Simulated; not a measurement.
Results of a calculation; reference values are marked as such.
Species: Fe. Configuration: [Ar] 3d6 4s2. Level of theory: scalar-relativistic Kohn-Sham, HCTH/407, spin-polarised, spherical densities, finite nucleus; open shells are filled with parallel spins first; Fermi nuclear charge, rms radius 3.7377 fm (a radial shooting solver on a logarithmic mesh with Libxc functionals).

X-ray form factor f0, the Fourier transform of the density (f0(0) = 26):

sin(theta)/lambda (1/angstrom),f0 (electrons)
0.05,25.324
0.1,23.719
0.15,21.855
0.2,20.045
0.25,18.341
0.3,16.742
0.4,13.882
0.5,11.557
0.6,9.803
0.8,7.666
1,6.545
1.25,5.589
1.5,4.719
2,3.194

Cost: the calculation behind this needed 0.42 s of wall time on one thread of Arm Neoverse N1. The host was shared with other jobs.
